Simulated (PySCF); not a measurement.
C2H5Se, charge -1, singlet, at a GFN2-xTB geometry (a state made from the parent by changing its charge) (in this run its highest filled SCF level lies above zero, so its values depend strongly on the basis, on diffuse functions most of all). Base run: DF-R2SCAN/def2-SV(P) in PySCF.

Input for PySCF:
```python
from pyscf import gto, scf, dft

mol = gto.Mole()
mol.atom = '''
    C    -2.049144   -0.454453    0.148069
    C    -0.641246   -1.002202    0.219135
    Se    0.713378    0.378874   -0.095886
    H    -2.232187   -0.020193   -0.833114
    H    -2.779203   -1.249143    0.327968
    H    -2.184356    0.326805    0.893830
    H    -0.482500   -1.774572   -0.536546
    H    -0.434271   -1.424686    1.204770
'''
mol.basis = 'def2-sv(p)'
mol.charge = -1
mol.spin = 0
mol.verbose = 5
mol.build()

mf = dft.RKS(mol)
mf.xc = 'r2scan'
mf = mf.density_fit(auxbasis='def2-universal-jkfit')
mf.kernel()
mf.analyze()
```

Each row names what was changed in the base input (with any setting that the change needs).

| change | basis functions | E (Eh) | HOMO (eV) | HOMO-LUMO gap (eV) | core-seconds (rough) |
|---|---|---|---|---|---|
| base | 70 | -2480.36673 | 2.01 | 4.14 | 9 |
| basis = LANL2DZ | 36 | -88.40593 | 1.97 | 4.89 | 7 |
| basis = pcseg-0 | 50 | -2477.57683 | 2.39 | 4.24 | 7 |
| basis = 6-31G | 55 | -2480.33528 | 1.63 | 4.76 | 10 |
| basis = 6-31G* | 70 | -2480.42481 | 1.63 | 4.77 | 10 |
| basis = pcseg-1 | 80 | -2480.43682 | 1.79 | 3.90 | 10 |
| basis = def2-SVP | 85 | -2480.38094 | 1.99 | 4.12 | 20 |
| basis = 6-311G** | 110 | -2480.72495 | 1.39 | 4.09 | 20 |
| basis = def2-SVPD | 121 | -2480.40774 | 0.88 | 3.51 | 30 |
| basis = def2-TZVP | 140 | -2480.77084 | 1.26 | 4.07 | 30 |
| basis = pc-2 | 173 | -2480.81952 | 1.14 | 3.60 | 40 |
| basis = pcseg-2 | 173 | -2480.81217 | 1.14 | 3.40 | 30 |
| basis = def2-TZVPD | 176 | -2480.77725 | 0.84 | 3.08 | 30 |

Totals compare only among sets that treat the same electrons; sets with core potentials leave the core out.
